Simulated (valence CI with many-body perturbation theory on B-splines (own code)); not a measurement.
E1 transitions of Og111+

Calculated by relativistic CI+MBPT: five valence electrons over a frozen Dirac-Fock core [He], a basis of 9 s, 9 p, 8 d, 6 f, 3 g, 1 h functions for each j, with the one-electron correlation potential Σ1 (screened to all orders), the two-electron term Σ2, the three-electron term Σ3, Breit, model QED; selected single and double excitations, second order for the rest (own B-spline code, finite nucleus).

The last digits are not significant, and no measured levels were compared; by estimate large intervals hold to a few tenths of a per cent, small ones and those within an open d or f shell to about a per cent. Among the levels kept, up to 590 cm⁻¹ of a level comes from second order outside the variational space, and about a tenth of that is noise between levels of different J, which matters for small intervals. The start configuration was taken from a lighter ion of the sequence.

Lines 101 to 150 of 231 in falling wavelength, among levels below 38218 eV, chosen from the strongest by gf and those to the six lowest levels. Wavelengths and rates use the calculated energies. Electric multipoles are in the length gauge, E1 and E2 with the static RPA response of the core. Weak lines are less certain than strong ones. Lines between different terms over intervals too small for the method are left out, as are lines whose strength nearly cancels. The highest levels of a list are the least certain.

Levels are named by their leading jj configuration (3d3/2^4 stands for four electrons in 3d with j = 3/2), which in mixed levels can hold well under half, so a name can repeat and another be missing. Letters in brackets count levels of one name in rising energy.

```tsv
λ vac (Å)	Upper	Lower	A (s⁻¹)	log gf	Branch %
2.323	(2s^2 2p1/2^2 3s) J=1/2	(2s^2 2p1/2 2p3/2^2) J=3/2	1.06e+09	-5.77	0.0
1.772	(2s^2 2p1/2^2 4p1/2) J=1/2	(2s^2 2p1/2^2 3d3/2) J=3/2	3.00e+14	-0.55	24.8
1.749	(2s^2 2p1/2^2 4s) J=1/2	(2s^2 2p1/2^2 3p3/2) J=3/2	7.55e+14	-0.16	40.3
1.550	(2s^2 2p1/2^2 4p3/2) J=3/2	(2s^2 2p1/2^2 3d5/2) J=5/2	1.01e+14	-0.84	39.4
1.470	(2s^2 2p1/2^2 4f5/2) J=5/2	(2s^2 2p1/2^2 3d5/2) J=5/2	1.39e+14	-0.57	5.8
1.443	(2s^2 2p1/2^2 4f7/2) J=7/2	(2s^2 2p1/2^2 3d5/2) J=5/2	2.15e+15	0.73	94.6
1.405	(2s^2 2p1/2^2 4p3/2) J=3/2	(2s^2 2p1/2^2 3d3/2) J=3/2	7.24e+12	-2.07	2.8
1.372	(2s^2 2p1/2^2 4d3/2) J=3/2	(2s^2 2p1/2^2 3p3/2) J=3/2	2.05e+14	-0.64	15.7
1.344	(2s^2 2p1/2^2 3p3/2) J=3/2	(2s 2p1/2^2 2p3/2^2) J=1/2	3.90e+10	-4.37	0.0
1.339	(2s^2 2p1/2^2 4f5/2) J=5/2	(2s^2 2p1/2^2 3d3/2) J=3/2	2.20e+15	0.55	91.5
1.320	(2s^2 2p1/2^2 4d5/2) J=5/2	(2s^2 2p1/2^2 3p3/2) J=3/2	1.06e+15	0.22	23.8
1.313	(2s^2 2p1/2^2 3p3/2) J=3/2	(2s 2p1/2^2 2p3/2^2) J=5/2	5.62e+10	-4.24	0.0
1.243	(2s^2 2p1/2^2 3d3/2) J=3/2	(2s^2 2p1/2 2p3/2^2) J=1/2	3.51e+08	-6.49	0.0
1.227	(2s^2 2p1/2^2 3d3/2) J=3/2	(2s^2 2p1/2 2p3/2^2) J=5/2	2.19e+09	-5.70	0.0
1.226	(2s^2 2p1/2^2 3d3/2) J=3/2	(2s^2 2p1/2 2p3/2^2) J=3/2	7.17e+09	-5.19	0.0
1.172	(2s^2 2p1/2 2p3/2 3p1/2) J=5/2	(2s^2 2p1/2^2 3d3/2) J=3/2	1.12e+11	-3.86	0.3
1.134	(2s^2 2p1/2^2 3d5/2) J=5/2	(2s^2 2p1/2 2p3/2^2) J=5/2	1.27e+09	-5.83	0.0
1.134	(2s^2 2p1/2^2 3d5/2) J=5/2	(2s^2 2p1/2 2p3/2^2) J=3/2	1.02e+09	-5.93	0.0
1.073	(2s^2 2p1/2^2 4s) J=1/2	(2s^2 2p1/2^2 3p1/2) J=1/2	1.75e+14	-1.22	9.4
1.053	(2s^2 2p1/2^2 4p1/2) J=1/2	(2s^2 2p1/2^2 3s) J=1/2	8.99e+14	-0.52	74.2
1.028	(2s^2 2p1/2^2 5p1/2) J=1/2	(2s^2 2p1/2^2 3d3/2) J=3/2	1.10e+14	-1.46	12.6
1.017	(2s^2 2p1/2^2 5s) J=1/2	(2s^2 2p1/2^2 3p3/2) J=3/2	3.00e+14	-1.03	28.0
0.9185	(2s^2 2p1/2^2 4d3/2) J=3/2	(2s^2 2p1/2^2 3p1/2) J=1/2	4.93e+14	-0.60	37.8
0.9117	(2s^2 2p1/2^2 4p3/2) J=3/2	(2s^2 2p1/2^2 3s) J=1/2	6.10e+13	-1.52	23.8
0.8456	(2s^2 2p3/2^3) J=3/2	(2s 2p1/2^2 2p3/2^2) J=3/2	3.63e+13	-1.81	37.9
0.8453	(2s^2 2p3/2^3) J=3/2	(2s 2p1/2^2 2p3/2^2) J=1/2	8.90e+12	-2.42	9.3
0.8326	(2s^2 2p3/2^3) J=3/2	(2s 2p1/2^2 2p3/2^2) J=5/2	9.56e+12	-2.40	10.0
0.8239	(2s^2 2p1/2 2p3/2 3s) J=3/2 [a]	(2s^2 2p1/2^2 3p1/2) J=1/2	3.10e+11	-3.90	0.0
0.8228	(2s^2 2p1/2 2p3/2 3s) J=1/2	(2s^2 2p1/2^2 3p1/2) J=1/2	1.38e+12	-3.55	0.0
0.8225	(2s^2 2p1/2 2p3/2 3s) J=3/2 [b]	(2s^2 2p1/2^2 3p1/2) J=1/2	3.12e+12	-2.90	0.1
0.8074	(2s^2 2p1/2 2p3/2 3p1/2) J=3/2 [a]	(2s^2 2p1/2^2 3s) J=1/2	8.34e+11	-3.49	1.9
0.8074	(2s^2 2p1/2 2p3/2 3p1/2) J=1/2	(2s^2 2p1/2^2 3s) J=1/2	9.96e+11	-3.71	2.1
0.7999	(2s^2 2p1/2 2p3/2 3p1/2) J=3/2 [b]	(2s^2 2p1/2^2 3s) J=1/2	1.47e+13	-2.25	8.8
0.7926	(2s 2p1/2 2p3/2^3) J=3/2 [a]	(2s^2 2p1/2 2p3/2^2) J=1/2	7.37e+12	-2.56	0.4
0.7918	(2s 2p1/2^2 2p3/2^2) J=5/2	(2s^2 2p1/2^2 2p3/2) J=3/2	5.87e+14	-0.48	99.9
0.7909	(2s 2p1/2^2 2p3/2 3p1/2) J=3/2 [a]	(2s^2 2p1/2^2 3p1/2) J=1/2	2.53e+12	-3.02	0.1
0.7882	(2s 2p1/2^2 2p3/2 3s) J=3/2 [a]	(2s^2 2p1/2^2 3s) J=1/2	2.38e+14	-1.05	6.7
0.7861	(2s 2p1/2 2p3/2^3) J=3/2 [a]	(2s^2 2p1/2 2p3/2^2) J=5/2	8.85e+13	-1.48	4.7
0.7858	(2s 2p1/2 2p3/2^3) J=3/2 [a]	(2s^2 2p1/2 2p3/2^2) J=3/2	1.74e+15	-0.19	93.3
0.7848	(2s 2p1/2 2p3/2^3) J=5/2	(2s^2 2p1/2 2p3/2^2) J=5/2	1.70e+15	-0.03	92.7
0.7845	(2s 2p1/2 2p3/2^3) J=5/2	(2s^2 2p1/2 2p3/2^2) J=3/2	1.19e+14	-1.18	6.5
0.7833	(2p1/2^2 2p3/2^3) J=3/2	(2s 2p1/2^2 2p3/2^2) J=3/2	3.61e+15	0.12	66.3
0.7830	(2p1/2^2 2p3/2^3) J=3/2	(2s 2p1/2^2 2p3/2^2) J=1/2	8.82e+14	-0.49	16.2
0.7827	(2s 2p1/2 2p3/2^3) J=3/2 [b]	(2s^2 2p1/2 2p3/2^2) J=1/2	1.19e+15	-0.36	27.1
0.7823	(2s 2p1/2 2p3/2^3) J=1/2	(2s^2 2p1/2 2p3/2^2) J=1/2	1.21e+15	-0.65	27.6
0.7822	(2s 2p1/2^2 2p3/2 3p1/2) J=1/2	(2s^2 2p1/2^2 3p1/2) J=1/2	2.48e+15	-0.34	31.9
0.7821	(2s 2p1/2^2 2p3/2 3p1/2) J=3/2 [b]	(2s^2 2p1/2^2 3p1/2) J=1/2	2.46e+15	-0.05	43.8
0.7818	(2s 2p1/2^2 2p3/2 3s) J=1/2	(2s^2 2p1/2^2 3s) J=1/2	2.46e+15	-0.35	41.7
0.7806	(2s 2p1/2^2 2p3/2^2) J=1/2	(2s^2 2p1/2^2 2p3/2) J=3/2	1.89e+15	-0.46	100.0
0.7804	(2s 2p1/2^2 2p3/2^2) J=3/2	(2s^2 2p1/2^2 2p3/2) J=3/2	3.71e+15	0.13	100.0
```

(1) How does gf follow from A for the line at 0.7861 Å?

## Answers

(1) gf = 1.4992 × (2J+1)_upper × A / σ², with σ = 127207904 cm⁻¹ and 2J+1 = 4: gf = 0.0328.

The run behind this needed 2 min of wall time on one thread of Arm Neoverse V2. The host was shared with other jobs.
